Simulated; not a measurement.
`C=COCCCC` + `BN(B)C` → `BN(B)CC=C` + `CCCCO`  (formal exchange of groups at a C–O bond)

Computed with an electronic-structure code on PBE0-D4/def2-TZVP structures; ΔE is electronic, products minus reactants. CCSD(T)/CBS is the MP2 limit (def2-TZVPP, def2-QZVPP) plus CCSD(T) − MP2 in def2-TZVPP, frozen cores. This one scheme is used for every species. DFT in def2-TZVPP. B3LYP here is the variant with VWN-RPA as its local correlation; programs differ in this. Each species was taken in one conformer, which may not be the lowest.

```tsv
level	ΔE (eV)
B3LYP	-0.08
HF/def2-QZVPP	-0.15
```

(1) What does CCSD(T)/CBS give? (Best estimate.)

Largest T1 diagnostic among the species: 0.012.

Answers

(1) The program gave: -0.19 eV. The listed levels differ from it by 0.11, 0.04 eV.

From PBE to PBE0 (25 % exact exchange), in def2-TZVPP and without D4, ΔE moves by −0.05 eV.

CCSD(T)/CBS has its own doubt, a few kJ/mol and more with outer-core shells, so smaller differences from it don't rank the levels.

Wall times of runs on species here: CCSD(T)/def2-TZVPP single point (4 runs), 5.5 s to 16 min each. They ran on 2 to 4 threads of AMD EPYC 7R13 or Arm Neoverse V1 (where recorded), plus one NVIDIA H100 GPU for 2 of the runs. Some shared hosts and GPUs; development build.
